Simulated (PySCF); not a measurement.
Method: ωB97X-D3(BJ)/def2-TZVP // PBE0-D3(BJ)/def2-SVP (PySCF 2.14.0). Gas-phase values, no solvent. One relaxed conformer stands for a flexible species; it need not be the lowest. Excitations are Tamm–Dancoff values on a coarser integration grid. The basis has no diffuse functions, so Rydberg states are missing or too high.

Reference species (SMILES): `c1coc(-c2cccs2)c1` (O–C–C–S torsion 180°) (neutral, multiplicity 1).

```
Property              Result
-------------------  -------
S1 excitation (TDA)  4.66 eV
T1 excitation (TDA)  2.91 eV
```

Changed species: `C=C1C=CC=C1c1cccs1` (C–C–C–S torsion 143°) (E = C(=C); the reference has E = O).

### Question
Give the shifts of the S1 excitation (TDA) and T1 excitation (TDA).

### Answer
the S1 excitation (TDA) drops by 1.26 eV, to 3.40 eV; the T1 excitation (TDA) decreases by 0.79 eV, to 2.12 eV.
